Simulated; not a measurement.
Final energies of [C3H9Ge]+ in kcal/mol relative to the state "singlet", each level at its own relaxed geometry (unnamed code in def2-TZVP; open shells unrestricted; singlets unrestricted at PBE, unrestricted at r2SCAN). These are local relaxations, not a global search.

The multiplicity alone is fixed; the levels may sit in different spatial states of the open shells.

The structure taken as zero, at r2SCAN/def2-TZVP:

```xyz
13

C      1.4675     0.7833    -0.4439
C      0.8045    -0.3837     0.1454
C     -0.1436    -0.3518     1.1431
Ge    -1.6975    -0.2993    -0.3895
H      2.5332     0.7011    -0.1798
H      1.0858     1.7352    -0.0778
H      1.4543     0.7457    -1.5378
H      1.0995    -1.3609    -0.2389
H     -0.4037    -1.2718     1.6604
H     -0.3455     0.5825     1.6641
H     -1.3808    -1.3570    -1.4348
H     -1.6532     1.1373    -0.8804
H     -2.8205    -0.6607     0.5699
```
Charge +1, spin multiplicity 1.

| state | ends at r2SCAN as | PBE | r2SCAN |
|---|---|---|---|
| triplet | bonds of the start (C1) | 73.0 | 69.7 |
| singlet | bonds of the start (C1) | 0.0 | 0.0 |
